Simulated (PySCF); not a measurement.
C4GeN4.
Cartesian coordinates in Å at the PBE0-D3(BJ)/def2-SVP level; atoms count from 1:
```
atom  x, y, z in Å
N1     0.4013   -1.5564   -2.5975
C2     0.2506   -0.9676   -1.6120
Ge3   -0.0004    0.0002    0.0006
C4     1.6447    0.0831    0.9436
N5     2.6493    0.1344    1.5173
C6    -1.3075   -0.8744    1.0637
N7    -2.1038   -1.4099    1.7119
C8    -0.5871    1.7591   -0.4045
N9    -0.9432    2.8333   -0.6499
```

Computed at PBE0/pcSseg-1 (PySCF, non-relativistic), with Q(14N) = 0.02044 b: N1, 14N (I = 1): χzz = -5.619 MHz, η = 0.000.

(1) Where would the pure quadrupole (NQR) lines of 14N at N1 fall for the rigid, isolated species?

Results:

(1) From ν± = (3/4)|χ|(1 ± η/3) and ν0 = |χ|η/2: ν+ 4.215 MHz, ν− 4.214 MHz, ν0 0.001 MHz (cyano nitrogen).

In a crystal, neighbours and librations shift these lines. The calculation is non-relativistic, for germanium too. A larger basis could move these couplings by a tenth or more.

Time and hardware: the PBE0/pcSseg-1 NMR shielding run behind this (9 atoms in its input) needed 22 s of wall time on one thread (processor not recorded).
